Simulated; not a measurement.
Program: an electronic-structure code. Geometries: PBE0-D4/def2-TZVP. ΔE: electronic, gas phase. CBS: MP2 limit from def2 TZ/QZ plus the TZ coupled-cluster correction, frozen cores. Functionals use def2-TZVPP. B3LYP here is the variant with VWN-RPA as its local correlation; programs differ in this. Each species was taken in one conformer, which may not be the lowest.

Consider the formal exchange of groups at a C–O bond: `C=C(N)OCF` + `CBC` → `CBCCF` + `C=C(N)O`.

Is it downhill or uphill in electronic energy at CCSD(T)/CBS, and by how much? (An estimate is asked.)

The calculation gave: Downhill: ΔE = -24.2 kJ/mol.

What do these levels give: r2SCAN-D4, PBE0-D4, ωB97M-V, r2SCAN, PBE0, B3LYP, HF/def2-TZVPP, SCS-MP2/def2-TZVPP, HF/def2-QZVPP, MP2/def2-QZVPP, SCS-MP2/def2-QZVPP, CCSD/CBS(def2)? (Best estimate.)

The program gave: r2SCAN-D4 -22.7, PBE0-D4 -25.0, ωB97M-V -23.0, r2SCAN -22.9, PBE0 -25.6, B3LYP -20.0, HF/def2-TZVPP -19.9, SCS-MP2/def2-TZVPP -21.0, HF/def2-QZVPP -20.5, MP2/def2-QZVPP -26.6, SCS-MP2/def2-QZVPP -23.9, CCSD/CBS(def2) -25.7 kJ/mol.

Largest T1 diagnostic among the species: 0.012.

From PBE to PBE0 (25 % exact exchange), in def2-TZVPP and without D4, ΔE moves by −3.0 kJ/mol.

Wall-clock times of runs on species here (9 to 13 atoms): PBE0-D4/def2-TZVPP single point (4 runs), 2 to 4.2 s each; PBE0-D4/def2-TZVP vibrational analysis (3 runs), 88 s to 3 min each. They ran on 2 to 4 threads of various Arm Neoverse and Intel Xeon processors (where recorded). Some hosts were shared, so the times are rough. The program was a development build.
